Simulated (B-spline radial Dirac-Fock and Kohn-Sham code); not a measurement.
Z = 86 (radon), transition energy 2110 keV. Method: a Dirac-Hartree-Slater potential of the neutral atom with a Latter tail (no hole, which puts coefficients of high multipoles low close above an edge), finite nucleus with surface currents. Computed with a radial finite-basis atomic code. Subshells that would emit electrons below 1 keV are left out, and so is internal pair formation.

Problem. A pure transition shows α(K) = 0.000694, L1/L2 = 17.8 and L1/L3 = 28.4. What is its multipolarity?
A. E3
B. M3
C. M4
D. E2
E. E1
F. E4
G. M2
H. M1

Solution. E. For comparison, α(K), L1/L2, L1/L3 are E2 0.00167, 8.01, 38.8; E3 0.00320, 4.64, 41.7; E4 0.00534, 3.25, 38.6; M1 0.00286, 11.5, 133; M2 0.00685, 9.47, 150; M3 0.0111, 7.49, 84.2; M4 0.0165, 6.09, 41.3.
